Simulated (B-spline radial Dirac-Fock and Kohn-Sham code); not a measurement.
## Kohn-Sham estimates against Dirac-Fock for the levels of Np²⁺

System: the Np²⁺ ion in the configuration [Rn] 5f5.

The density-functional columns are spherical, spin-unpolarised Dirac-Kohn-Sham results without Breit or QED terms: −ε is minus the orbital energy of the initial state and ΔSCF the difference of two total energies. The reference in the last column comes from relaxed Dirac-Fock hole states (ΔSCF) with Breit and QED corrections and a finite nucleus. All numbers are from a radial B-spline solver, in eV; a selection of levels is shown. The Kohn-Sham columns are given as differences from the reference. For the 1s level of heavy atoms much of the gap between ΔSCF and the reference is the Breit and QED part, -764.5 eV here; for other levels the error of the functional can be larger.

```
level  LDA −ε − DF  LDA ΔSCF − DF  PBE −ε − DF  PBE ΔSCF − DF  Dirac-Fock
   1s        -21.6         +761.6        +65.1         +851.5    118679.4
   2s       -184.1          -33.9       -169.9          -20.1     22447.9
2p1/2       -108.9          +88.9       -101.7          +96.0     21615.7
2p3/2       -152.2           -0.2       -149.2           +2.6     17624.6
   3s       -115.6          -70.7       -111.8          -67.1      5762.8
3p1/2        -90.5          -41.5        -88.9          -40.0      5386.9
3p3/2        -92.4          -50.8        -91.8          -50.4      4456.7
3d3/2        -67.5          -16.8        -67.7          -17.1      3866.9
3d5/2        -70.5          -22.4        -70.8          -22.7      3681.7
   4s        -68.4          -48.7        -66.5          -46.9      1522.9
4p1/2        -57.6          -37.8        -56.7          -37.0      1352.5
4p3/2        -56.3          -38.4        -55.4          -37.6      1106.5
4d3/2        -41.3          -23.3        -41.2          -23.2       834.8
4d5/2        -41.1          -23.6        -40.9          -23.5       789.7
4f5/2        -19.8           -1.6        -20.2           -2.0       430.3
4f7/2        -20.2           -2.2        -20.6           -2.6       418.9
   5s        -25.3          -15.4        -25.6          -15.7       358.1
5p1/2        -19.6          -10.0        -20.0          -10.4       289.5
5p3/2        -20.5          -11.7        -20.5          -11.7       231.5
5d3/2         -9.7           -1.5         -9.9           -1.7       128.2
5d5/2         -9.8           -1.7         -9.9           -1.8       119.5
   5f         -2.8           +3.3         -3.1           +3.1       17.28
   6s         -7.8           -1.6         -8.1           -1.9       67.98
6p1/2         -4.2           +1.6         -4.5           +1.3       46.39
6p3/2         -3.9           +1.5         -4.1           +1.2       36.75
```

Values without a named source are computed, but for edge energies of neutral atoms, which are taken from tables.
